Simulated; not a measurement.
Born–Oppenheimer molecular dynamics of C$_{2}$H$_{6}$SSi$_{2}$ (11 atoms, charge 0, multiplicity 1). It starts from a relaxed structure.

Method: RKS B3LYP-D4/STO-3G.

```
ensemble        : NVT, Nosé–Hoover chain
time step       : 0.5 fs
steps asked     : 166
set temperature : 400 K
thermostat      : time constant 1 fs, chain length 1
seed            : 469106
```

First frame:

```xyz
11
Properties=species:S:1:pos:R:3
C -0.906 1.935 0.512
C -0.381 0.806 0.012
Si 0.331 -0.704 0.899
Si 0.681 -1.430 -1.202
S -0.222 0.458 -1.756
H -0.978 2.107 1.593
H -1.292 2.745 -0.120
H -0.636 -1.415 1.708
H 1.486 -0.407 1.722
H 2.044 -1.571 -1.673
H -0.061 -2.581 -1.675
```

(1) How far do the bonds stretch over the last three quarters of this one trajectory? (Pairs bonded in most of those frames.)

## Answers

(1) 
```tsv
bond	mean (Å)	spread (Å)	shortest	longest
C1–C2	1.352	0.037	1.29	1.42
C1–H6	1.101	0.028	1.05	1.18
C1–H7	1.102	0.034	1.03	1.16
C2–Si3	1.914	0.057	1.84	2.00
C2–S5	1.812	0.019	1.78	1.86
Si3–Si4	2.252	0.045	2.17	2.30
Si3–H8	1.452	0.006	1.44	1.46
Si3–H9	1.451	0.006	1.44	1.46
Si4–S5	2.179	0.041	2.13	2.24
Si4–H10	1.453	0.008	1.44	1.47
Si4–H11	1.450	0.011	1.43	1.47
```

Mean temperature of the second half: 400 K. The conserved energy stayed within 0.39 meV per atom of its start (net change 0.076 meV per atom), so the integration is sound. A run of 0.083 ps of so small a system gives no equilibrium averages. Limits of this set-up: minimal basis.

Run time: 4.8 min on 1 thread of Arm Neoverse V2 (shared host), peak memory 0.098 GiB.
